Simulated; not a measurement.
All-electron atom: the titanium ion Ti7+ in [Ne] 3s2 3p(1/2: 1, 3/2: 2) (the NIST ground configuration).

Method: Dirac Kohn-Sham, relativistic LDA (MacDonald-Vosko exchange, VWN5 correlation), spin-unpolarised, spherical densities, finite nucleus; Fermi nuclear charge, rms radius 3.5921 fm; computed with a radial shooting solver on a logarithmic mesh with Libxc functionals.

Energy parts (hartree):
| part | energy |
|---|---|
| total | -834.38462 |
| kinetic | 841.27988 |
| electron-nucleus | -1910.99013 |
| Hartree | 270.74873 |
| exchange-correlation | -35.42311 |

Orbitals (lengths in bohr, moments of r in powers of bohr; <r^-3> diverges for s and p1/2):
orbital  occ.  eigenvalue (hartree)  <r^-3>  small-component weight
1s1/2       2             -183.2765       -                6.17e-03
2s1/2       2             -24.72043       -                1.08e-03
2p1/2       2             -21.54625       -                1.06e-03
2p3/2       4             -21.33328   261.4                1.05e-03
3s1/2       2              -6.61878       -                2.77e-04
3p1/2       1              -5.71870       -                2.56e-04
3p3/2       2              -5.68530   41.17                2.54e-04

The highest occupied level is 3p3/2 at -154.70 eV. Summed over all electrons, <r^2> = 5.851 bohr^2, which gives a Langevin (diamagnetic) susceptibility term of -4.63 x 10^-6 cm^3/mol. The density falls to 0.001 e/bohr^3 at r = 2.19 bohr. The electron density at the nucleus is 8437 e/bohr^3. For comparison, the ionisation energy in NIST's Atomic Spectra Database is 170.5 eV (semi-empirical). In exact Kohn-Sham theory the highest level is minus the ionisation energy, but local and semilocal functionals leave it too shallow, through self-interaction and a potential that decays too fast; potentials with the right tail come closer.

Beside tabulated values, note that spin-unpolarised runs miss the spin-polarisation part of the exchange energy of open shells.

Timing: the calculation behind this took 0.05 s (wall time) on one thread (processor not recorded).
